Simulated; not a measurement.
Intended: C₆H₄Cl, charge +1, singlet, at a GFN2-xTB geometry (a state made from the parent by changing its charge), HF/STO-3G.

The input:
Input:
```yaml
crystal:
  atoms:
    - {symbol: Cl, position_ang: [2.21538854, -0.59179109, -0.07399577]}
    - {symbol: C, position_ang: [0.57568193, -0.22849919, -0.01985174]}
    - {symbol: C, position_ang: [-0.53414813, -0.96643647, 0.00858587]}
    - {symbol: C, position_ang: [-1.84875217, -0.83707027, 0.05064389]}
    - {symbol: C, position_ang: [-2.23708185, 0.51831555, 0.07405887]}
    - {symbol: C, position_ang: [-1.23808198, 1.47570333, 0.05090725]}
    - {symbol: C, position_ang: [0.08872126, 1.12867509, 0.00665267]}
    - {symbol: H, position_ang: [-2.57663542, -1.63314657, 0.06669040]}
    - {symbol: H, position_ang: [-3.29046697, 0.75255226, 0.10884933]}
    - {symbol: H, position_ang: [-1.50747463, 2.52443241, 0.06805584]}
    - {symbol: H, position_ang: [0.87493754, 1.87248232, -0.01164834]}
basis:
  gaussian:
    orbitals: STO-3G
hamiltonian:
  xc: hf
total_charge: 1
```

The log (banner, timings and long lists left out):

```
Error: YAML parse error: error: line 2 column 3: crystal: missing field `lattice` (a structure is typed as `lattice` and `atoms`, a molecule's as `atoms` in Å alone, or read from a run's directory, `checkpoint`)
 --> <input>:2:3
  |
1 | crystal:
2 |   atoms:
  |   ^ crystal: missing field `lattice` (a structure is typed as `lattice` and `atoms`, a molecule's as `atoms` in Å alone, or read from a run's directory, `checkpoint`)
3 |     - {symbol: Cl, position_ang: [2.21538854, -0.59179109, -0.07399…
4 |     - {symbol: C, position_ang: [0.57568193, -0.22849919, -0.019851…
  |
```

Question: What went wrong, and how is it mended?

Answer: periodic was left out. The program stops before any SCF cycle: `Error: YAML parse error: error: line 2 column 3: crystal: missing field 'lattice' (a structure is typed as 'lattice' and 'atoms', a molecule's as 'atoms' in Å alone, or read from a run's directory, 'checkpoint')`. Mend: periodic: [false, false, false].
```diff
 crystal:
+  periodic: [false, false, false]
   atoms:
```
The mended run converges to -680.95625 Eh.
